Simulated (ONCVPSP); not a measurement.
PBE ONCV dataset for U (Z = 92), scalar-relativistic all-electron reference.

U, optimised norm-conserving Vanderbilt (ONCV), made with ONCVPSP 4.0.1 (PBE, scalar-relativistic). Core [Xe] 4f14 5d10, reference 5f3 6s2 6p6 6d1 7s1 (charge +1). Waves: 6s+7s: rc 2.05 bohr, ncon 4, nbas 8, qcut 5.6 1/bohr, 2 projectors; 6p: rc 2.70 bohr, ncon 3, nbas 6, qcut 4.2 1/bohr, 1 projector; 6d: rc 2.95 bohr, ncon 4, nbas 9, qcut 3 1/bohr, 2 projectors, debl 3.3 Ha; 5f: rc 1.70 bohr, ncon 4, nbas 9, qcut 8.5 1/bohr, 3 projectors, debl 2.6 Ha. Local part: polynomial inside 1.05 bohr (lpopt 5, dvloc0 -1 Ha). Core correction: none.

All-electron outer shells of the reference configuration (PBE, scalar-relativistic, ld1.x):

```json
{"shell": "5d", "level (eV)": "-105.03", "outermost node (bohr)": "0.43", "outermost maximum (bohr)": "0.80"}
{"shell": "6s", "level (eV)": "-53.94", "outermost node (bohr)": "0.78", "outermost maximum (bohr)": "1.35"}
{"shell": "6p", "level (eV)": "-29.31", "outermost node (bohr)": "0.89", "outermost maximum (bohr)": "1.61"}
{"shell": "5f", "level (eV)": "-9.38", "outermost node (bohr)": "0.44", "outermost maximum (bohr)": "1.05"}
{"shell": "7s", "level (eV)": "-9.29", "outermost node (bohr)": "1.74", "outermost maximum (bohr)": "3.33"}
{"shell": "6d", "level (eV)": "-7.87", "outermost node (bohr)": "1.07", "outermost maximum (bohr)": "2.35"}
```

What the tests gave:

* Cutoffs needed: 33 Ha and 43 Ha (the cutoffs (Ha) at which the residual kinetic energy of the hardest occupied pseudo-wave falls to 1 and 0.1 mHa per electron)
* Ghost test: ghosts flagged at negative energy: s at -434.1 eV, p at -181.5 eV; GHOST(+) flagged for d at 40.3 eV, s at 159.7 eV; a true bound ghost makes a file unfit for plane-wave use
* Largest excitation error: -5.3 meV (all-electron minus pseudo) for 5f3 6s2 6p6 6d1 7s0, out of 4 test configurations

Generation and tests took about 5.8 s on one core of a shared server CPU.
